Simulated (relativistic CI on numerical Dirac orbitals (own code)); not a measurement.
Computed by Dirac-Coulomb-Breit CI, KLI orbitals optimised for each configuration, model QED (radiative potential, 1s self-energy scaled to tabulated hydrogen-like ionisation energies), unscaled Slater integrals (own radial code, finite nucleus).

Configuration list (outside the closed core [Ar] 3d10): 4s²4p⁶4d¹⁰4f¹¹, 4s²4p⁶4d⁹4f¹², 4s²4p⁶4d¹⁰4f¹⁰5s, 4s²4p⁶4d⁸4f¹³, 4s²4p⁶4d¹⁰4f⁹5s², 4s²4p⁵4d¹⁰4f¹², 4s²4p⁶4d¹⁰4f¹⁰5p, 4s²4p⁶4d¹⁰4f⁹5s5p, 4s²4p⁶4d⁹4f¹¹5s, 4s²4p⁶4d¹⁰4f¹⁰5d, 4s²4p⁴4d¹⁰4f¹³, 4s²4p⁶4d⁹4f¹⁰5s², 4s²4p⁶4d¹⁰4f⁹5p², 4s4p⁶4d¹⁰4f¹², 4s²4p⁵4d⁹4f¹³, 4s²4p⁶4d¹⁰4f¹⁰6s, 4p⁶4d¹⁰4f¹³, 4s4p⁶4d⁹4f¹³, 4s4p⁵4d¹⁰4f¹³, 4s4p⁶4d¹⁰4f¹¹5s, 4p⁶4d¹⁰4f¹²5s, 4p⁶4d¹⁰4f¹²5p. Levels of other configurations are missing.

At this charge energies of transitions that change n are usually good to better than 1 %, and those within a shell (Δn = 0) to a few per cent.

Outline of the computed level scheme of Bh LI. Lowest level of each configuration: 4s²4p⁶4d¹⁰4f¹¹ ⁴I°15/2 at 0.000 eV; 4s²4p⁶4d¹⁰4f¹⁰5s ⁶I17/2 at 416.066 eV.

LS names give the leading component of a level, which can be under half, so a name can repeat, a term be missing and a line seem to break the LS rules.

Timing: the calculation behind this took 25 s of wall time on one thread (processor not recorded).
